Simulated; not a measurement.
```yaml
crystal:
  periodic: [false, false, false]
  atoms:
    - {symbol: Cu, position_ang: [-0.243748, 0.746553, -0.186606]}
    - {symbol: C, position_ang: [1.959407, 0.284303, -0.657809]}
    - {symbol: N, position_ang: [3.118288, 0.011333, -0.797157]}
    - {symbol: C, position_ang: [0.227950, 2.600562, 0.357561]}
    - {symbol: N, position_ang: [0.016650, 3.597244, 0.889855]}
    - {symbol: C, position_ang: [-1.709278, 0.293546, -0.383285]}
    - {symbol: N, position_ang: [-2.898094, -0.077531, -0.936122]}
    - {symbol: N, position_ang: [-0.060675, -1.407285, 0.316697]}
    - {symbol: H, position_ang: [0.792757, -1.713891, 0.626500]}
    - {symbol: H, position_ang: [0.493336, -2.349925, -0.447089]}
    - {symbol: H, position_ang: [-1.097956, -1.661151, 0.939314]}
basis:
  gaussian: {orbitals: def2-mTZVP}
total_charge: -1
magnetization: {spin_polarized: true, initial_magnetization: 1}
hamiltonian: {xc: {name: r2SCANh}}
scf: {omitted_lower_state_checks: [starts]}
output: {forces: true}
```

```sh
$ dft run in.yaml --threads 4 --pin off --events-out ev --progress --plain --max-ram 4787MiB
```

It prints (some lines left out):

```
Functional definition: r2SCANh
1619 factors; integrals over basis functions are off by at most 9.4e-4 eV
mean field evaluation 1: about -53694.0416 eV, gradient 1.6e2 eV
mean field evaluation 2: about -53235.2530 eV, gradient 3.9e2 eV
mean field evaluation 4: about -53611.7346 eV, gradient 1.4e2 eV
mean field evaluation 8: about -53751.1056 eV, gradient 4.2e0 eV
mean field evaluation 16: about -53751.3571 eV, gradient 7.2e-2 eV
mean field evaluation 32: about -53751.3572 eV, gradient 1.0e-3 eV
mean field -53751.35723119 eV, -1975.3259442678 hartree, gradient 6.6e-5 eV, S^2 0.757847; 0 other end points of the search recorded, 0 dependent functions left out
reference -53751.35724577 eV, -1975.3259448036 hartree; 40, 39 occupied and 135, 136 virtual orbitals, 1619 factors
Total energy: -53751.35724577 eV, -1975.3259448036 hartree
Atom 0 at    -0.243748     0.746553    -0.186606 Å, force    12.084875     1.632814     0.933275 eV/Å
Atom 1 at     1.959407     0.284303    -0.657809 Å, force     2.443631    -0.436934    -0.221222 eV/Å
Atom 2 at     3.118288     0.011333    -0.797157 Å, force    -3.408916     0.658730     0.403938 eV/Å
Atom 3 at     0.227950     2.600562     0.357561 Å, force    -0.980412    -1.701001    -0.599452 eV/Å
Atom 4 at     0.016650     3.597244     0.889855 Å, force     0.158930     1.617085     0.695218 eV/Å
Atom 5 at    -1.709278     0.293546    -0.383285 Å, force   -20.739178    -4.662068    -6.384948 eV/Å
Atom 6 at    -2.898094    -0.077531    -0.936122 Å, force    10.170592     2.924210     4.937524 eV/Å
Atom 7 at    -0.060675    -1.407285     0.316697 Å, force    -3.353534    -3.155680    -2.454104 eV/Å
Atom 8 at     0.792757    -1.713891     0.626500 Å, force     2.969730     0.589594     4.240831 eV/Å
Atom 9 at     0.493336    -2.349925    -0.447089 Å, force    -3.780763     2.614082     0.902984 eV/Å
Atom 10 at    -1.097956    -1.661151     0.939314 Å, force     4.435047    -0.080833    -2.454044 eV/Å
Dipole moment:    -0.300725    -1.362424     0.402344 e Å
Checks for a lower state left out: starts
```

Hardware: 4 threads of Arm Neoverse V2 on a shared host. Wall time 19 s, peak host memory 0.87 GiB.

The highest occupied level of an anion often lies above zero with these methods, and sets without diffuse functions describe the outer electron poorly.

The dipole of an ion depends on the origin.
